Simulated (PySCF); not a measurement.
Isomers of C6H8OS2Si, mass 187.979 u with the commonest isotopes. Level of theory: PBE0/pcSseg-1 in PySCF (dipole) on a GFN2-xTB geometry, gas phase. One conformer each, none proved a minimum here; rigid rotors.

**Question.** Order these by rotational constant A, smallest first.
A. `[OH:1][c:2]1[cH:3][cH:4][c:5]([Si@@H:6]2[CH2:7][CH2:8][S:9]2)[s:10]1` with H–O1–C2–C3 179°, C4–C5–Si6–C7 81°, C5–Si6–C7–C8 -120°, Si6–C7–C8–S9 10°, C7–C8–S9–Si6 -9°, C5–Si6–S9–C8 125°
B. `[OH:1][c:2]1[cH:3][cH:4][c:5]([SH:6])[cH:7][c:8]1[S:9][SiH3:10]` with H–O1–C2–C3 -175°, C4–C5–S6–H 178°, C7–C8–S9–Si10 -86°
C. `[CH3:1][CH2:2][S:3][SiH2:4][c:5]1[cH:6][c:7](=[O:8])[c:9]1=[S:10]` with C1–C2–S3–Si4 180°, C2–S3–Si4–C5 180°, S3–Si4–C5–C6 0°
D. `[CH3:1][C:2]1=[C:3]([S:4][SiH3:5])[C:6](=[S:7])[CH2:8][C:9]1=[O:10]` with C2–C3–S4–Si5 179°
E. `[O:1]=[CH:2][c:3]1[cH:4][cH:5][c:6]([CH2:7][S:8][SiH3:9])[s:10]1` with O1–C2–C3–C4 -179°, C5–C6–C7–S8 75°, C6–C7–S8–Si9 64°

**Answer.** B (1327 MHz), D (1421 MHz), E (1664 MHz), C (2026 MHz), A (2486 MHz).

**Question.** Order these by dipole moment, largest first.
A. `[CH3:1][CH2:2][S:3][SiH2:4][c:5]1[cH:6][c:7](=[O:8])[c:9]1=[S:10]` with C1–C2–S3–Si4 180°, C2–S3–Si4–C5 180°, S3–Si4–C5–C6 0°
B. `[OH:1][c:2]1[cH:3][cH:4][c:5]([SH:6])[cH:7][c:8]1[S:9][SiH3:10]` with H–O1–C2–C3 -175°, C4–C5–S6–H 178°, C7–C8–S9–Si10 -86°
C. `[OH:1][c:2]1[cH:3][cH:4][c:5]([Si@@H:6]2[CH2:7][CH2:8][S:9]2)[s:10]1` with H–O1–C2–C3 179°, C4–C5–Si6–C7 81°, C5–Si6–C7–C8 -120°, Si6–C7–C8–S9 10°, C7–C8–S9–Si6 -9°, C5–Si6–S9–C8 125°
D. `[O:1]=[CH:2][c:3]1[cH:4][cH:5][c:6]([CH2:7][S:8][SiH3:9])[s:10]1` with O1–C2–C3–C4 -179°, C5–C6–C7–S8 75°, C6–C7–S8–Si9 64°
E. `[CH3:1][C:2]1=[C:3]([S:4][SiH3:5])[C:6](=[S:7])[CH2:8][C:9]1=[O:10]` with C2–C3–S4–Si5 179°
F. `[O:1]=[C:2]1[C@@H:3]2[C@@H:4]([SH:5])[C@H:6]3[C@@H:7]2[C@@:8]13[S:9][SiH3:10]` with C3–C4–S5–H 166°, C7–C8–S9–Si10 113°
G. `[CH:1]#[C:2]/[C:3]([S:4][CH3:5])=[C:6](\[CH:7]=[O:8])[S:9][SiH3:10]` with C2–C3–S4–C5 0°, C3–C6–C7–O8 180°, C3–C6–S9–Si10 180°

**Answer.** G (5.60 D), A (5.40 D), C (2.85 D), D (2.61 D), B (2.15 D), F (1.91 D), E (1.67 D).

**Question.** Order these by out-of-plane moment Σ m c² = (Ia + Ib − Ic)/2, smallest first.
A. `[CH3:1][CH2:2][S:3][SiH2:4][c:5]1[cH:6][c:7](=[O:8])[c:9]1=[S:10]` with C1–C2–S3–Si4 180°, C2–S3–Si4–C5 180°, S3–Si4–C5–C6 0°
B. `[OH:1][c:2]1[cH:3][cH:4][c:5]([SH:6])[cH:7][c:8]1[S:9][SiH3:10]` with H–O1–C2–C3 -175°, C4–C5–S6–H 178°, C7–C8–S9–Si10 -86°
C. `[CH:1]#[C:2]/[C:3]([S:4][CH3:5])=[C:6](\[CH:7]=[O:8])[S:9][SiH3:10]` with C2–C3–S4–C5 0°, C3–C6–C7–O8 180°, C3–C6–S9–Si10 180°
D. `[O:1]=[C:2]1[C@@H:3]2[C@@H:4]([SH:5])[C@H:6]3[C@@H:7]2[C@@:8]13[S:9][SiH3:10]` with C3–C4–S5–H 166°, C7–C8–S9–Si10 113°
E. `[OH:1][c:2]1[cH:3][cH:4][c:5]([Si@@H:6]2[CH2:7][CH2:8][S:9]2)[s:10]1` with H–O1–C2–C3 179°, C4–C5–Si6–C7 81°, C5–Si6–C7–C8 -120°, Si6–C7–C8–S9 10°, C7–C8–S9–Si6 -9°, C5–Si6–S9–C8 125°
F. `[O:1]=[CH:2][c:3]1[cH:4][cH:5][c:6]([CH2:7][S:8][SiH3:9])[s:10]1` with O1–C2–C3–C4 -179°, C5–C6–C7–S8 75°, C6–C7–S8–Si9 64°

**Answer.** C (5.05 u·Å²), A (6.12 u·Å²), D (36.54 u·Å²), E (51.59 u·Å²), B (69.12 u·Å²), F (73.42 u·Å²).

```
                                         SMILES  point group  Ia (u·Å²)  Ib (u·Å²)  Ic (u·Å²)      κ  μa (D)  μb (D)  μc (D)
                           O=Cc1ccc(CS[SiH3])s1           C1     303.79    1013.18    1170.13  -0.89    1.32    2.18    0.59
                         Oc1ccc([Si@@H]2CCS2)s1           C1     203.33    1194.94    1295.08  -0.97    1.43    2.22    1.07
                          CCS[SiH2]c1cc(=O)c1=S           Cs     249.48    1439.20    1676.45  -0.94    5.32    0.92    0.00
                       CC1=C(S[SiH3])C(=S)CC1=O            –     355.58     786.02    1128.86  -0.60    1.64    0.30    0.00
                            Oc1ccc(S)cc1S[SiH3]           C1     380.81     948.63    1191.21  -0.76    1.21    1.55    0.87
O=C1[C@@H]2[C@@H](S)[C@H]3[C@@H]2[C@@]13S[SiH3]           C1     204.29    1051.01    1182.22  -0.95    1.63    1.00    0.04
                       C#C/C(SC)=C(\C=O)S[SiH3]           Cs     301.05     953.93    1244.88  -0.81    5.24    1.99    0.00
```

Time and hardware: 7 timed runs behind this (PBE0/pcSseg-1 NMR shielding; inputs of 18 atoms) needed 58 to 79 s of wall time each (median 71 s), on one thread of Arm Neoverse V1 or Arm Neoverse V2. The hosts were shared, so the times are rough.
